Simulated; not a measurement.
Isolated molecules relaxed with PBE0-D4/def2-TZVP; ΔE leaves out vibrations. CBS: MP2 limit from def2 TZ/QZ plus the TZ coupled-cluster correction, frozen cores. Functionals use def2-TZVPP. Elements past krypton have def2 core potentials. For Sb outer-core shells are correlated without core-valence functions, which leaves a few kJ/mol of doubt a bond. Each species was taken in one conformer, which may not be the lowest.

Reaction (formal exchange of groups at the Si–Sb bond): `[OH][SbH][SiH3]` + `BCB` → `BC(B)[SiH3]` + `[OH][SbH2]`

Question: Is it downhill or uphill in electronic energy at CCSD(T)/CBS, and by how much? (Best estimate.)

Answer: The calculation gave: Nearly level: ΔE = -0.1 kJ/mol.

Question: What do these levels give: ωB97X-V, revPBE, MP2/def2-SVP, CCSD(T)/def2-SVP, HF/def2-QZVPP, CCSD/CBS(def2)? (Estimate.)

Answer: Computed: ωB97X-V -0.1, revPBE 9.5, MP2/def2-SVP -3.4, CCSD(T)/def2-SVP -0.8, HF/def2-QZVPP 12.7, CCSD/CBS(def2) 2.7 kJ/mol.

Largest T1 diagnostic among the species: 0.014.

The D4 term adds −4.1 kJ/mol with B3LYP and −2.1 kJ/mol with PBE0; it sums over pairs of atoms, weighted by their polarisabilities, and B3LYP, whose exchange is more repulsive, gets the larger term. Leaving LDA and LC-ωPBE aside and taking each functional with its dispersion term where it has one, the values, not all of them listed here, spread over 11.2 kJ/mol, from B97M-V to BHLYP-D4. LDA lies −14.2 kJ/mol from PBE without D4. From BLYP to BHLYP (50 % exact exchange), in def2-TZVPP and without D4, ΔE moves by −4.7 kJ/mol.

B3LYP here is the variant with VWN-RPA as its local correlation; programs differ in this.

Wall times of runs on species here (5 to 12 atoms): CCSD(T)/def2-SVP single point (4 runs), 0.9 to 3.9 s each; LC-wPBE/def2-TZVPP single point (4 runs), 1.2 to 3.7 s each; wB97X-V/def2-TZVPP single point (4 runs), 3.5 to 11 s each; B97M-V/def2-TZVPP single point (4 runs), 4.3 to 11 s each; PBE0-D4/def2-TZVP relaxation (4 runs), 8.5 to 34 s each; PBE0-D4/def2-TZVP vibrational analysis (4 runs), 27 s to 2.1 min each. They ran on 2 threads of AMD EPYC 9R45 or Arm Neoverse V1. The hosts were shared with other jobs. The program was a development build.
